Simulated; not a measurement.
Reaction (redistribution): `[AlH2][NH][SiH2][GeH3]` + `NC#C[SiH3]` → `N[SiH2][GeH3]` + `[AlH2][NH]C#C[SiH3]`

Gas-phase electronic energies from the program, PBE0-D4/def2-TZVP geometries. CCSD(T)/CBS adds triple-zeta CCSD(T) − MP2 to the extrapolated MP2 energy (def2 sets, frozen cores). DFT in def2-TZVPP. HSE06 is defined as in plane-wave codes. For Ge outer-core shells are correlated without core-valence functions, which leaves a few kJ/mol of doubt a bond. Scalar relativity is left out up to krypton. Each species was taken in one conformer, which may not be the lowest.

`[AlH2][NH][SiH2][GeH3]`:

Z-matrix (Å, degrees):
```
Si
N 1 1.730
Ge 1 2.384 2 112.0
H 1 1.487 2 107.2 3 -120.0
H 1 1.492 2 112.0 3 121.4
Al 2 1.784 1 129.1 3 118.4
H 2 1.012 1 114.5 3 -60.1
H 3 1.542 1 110.5 2 56.8
H 3 1.540 1 112.0 2 176.8
H 3 1.540 1 111.0 2 -62.2
H 6 1.583 2 117.4 1 -178.9
H 6 1.580 2 117.9 1 1.1
```

`NC#C[SiH3]`:

```xyz
9

N     1.405   -1.789   -0.876
C     0.634   -0.813   -0.393
C    -0.091    0.040    0.074
Si   -1.169    1.312    0.766
H     1.268   -2.027   -1.846
H     2.375   -1.769   -0.601
H    -1.978    1.925   -0.319
H    -0.350    2.370    1.413
H    -2.096    0.750    1.783
```

`N[SiH2][GeH3]`:

Z-matrix (Å, degrees):
```
Si
Ge 1 2.379
N 1 1.723 2 108.4
H 1 1.496 2 107.9 3 -126.0
H 1 1.487 2 110.7 3 117.5
H 2 1.539 1 111.0 3 173.1
H 2 1.542 1 110.4 3 53.9
H 2 1.538 1 111.7 3 -65.9
H 3 1.008 1 119.6 2 166.2
H 3 1.007 1 119.8 2 -51.1
```

`[AlH2][NH]C#C[SiH3]`:

Cartesian coordinates in Å:
```
Al 0.353 -2.843 -0.533
N 0.603 -1.493 0.635
C 0.252 -0.220 0.453
C -0.082 0.929 0.248
Si -0.573 2.640 -0.042
H 0.878 -4.242 -0.024
H -0.343 -2.512 -1.905
H 1.047 -1.664 1.529
H -2.044 2.747 -0.225
H -0.178 3.475 1.123
H 0.087 3.181 -1.260
```

```tsv
level	ΔE (kJ/mol)	difference from CCSD(T)/CBS
PBE-D4	1.1	0.7
r2SCANh-D4	0.9	0.5
HSE06-D4	1.1	0.7
ωB97X-V	0.9	0.5
ωB97M-V	1.2	0.8
PBE-QIDH	0.4	0.0
revPBE	-0.7	-1.1
r2SCANh	0.6	0.2
CAM-B3LYP	-1.1	-1.5
HF/def2-SVP	1.0	0.6
CCSD/def2-SVP	3.4	3.0
SCS-MP2/def2-TZVPP	-0.6	-1.0
CCSD(T)/def2-TZVPP	0.7	0.3
MP2/def2-QZVPP	-0.9	-1.3
SCS-MP2/def2-QZVPP	-0.8	-1.2
MP2/CBS(def2)	-1.0	-1.4
CCSD(T)/CBS	0.4	0
```

Largest T1 diagnostic among the species: 0.014.

At CCSD(T), def2-SVP lies +3.4 kJ/mol from the extrapolated value and def2-TZVPP +0.3 kJ/mol. Leaving LDA and LC-ωPBE aside and taking each functional with its dispersion term where it has one, the values, not all of them listed here, spread over 2.2 kJ/mol, from B2PLYP to ωB97M-V.

CCSD(T)/CBS has its own doubt, a few kJ/mol and more with outer-core shells, so smaller differences from it don't rank the levels.

Wall-clock times of runs on species here (9 to 12 atoms): PBE-D4/def2-TZVPP single point (4 runs), 2.2 to 3.5 s each; PBE0-D4/def2-TZVPP single point (4 runs), 2.8 to 4 s each; r2SCANh-D4/def2-TZVPP single point (4 runs), 5 to 7.5 s each; wB97M-V/def2-TZVPP single point (4 runs), 11 to 17 s each; PBE0-D4/def2-TZVP relaxation (4 runs), 18 to 73 s each; PBE0-D4/def2-TZVP vibrational analysis (4 runs), 2 to 3.2 min each. They ran on 2 to 4 threads of Arm Neoverse V1 or Intel Xeon Platinum 8488C (where recorded). Some hosts were shared with other jobs. The program was a development build.
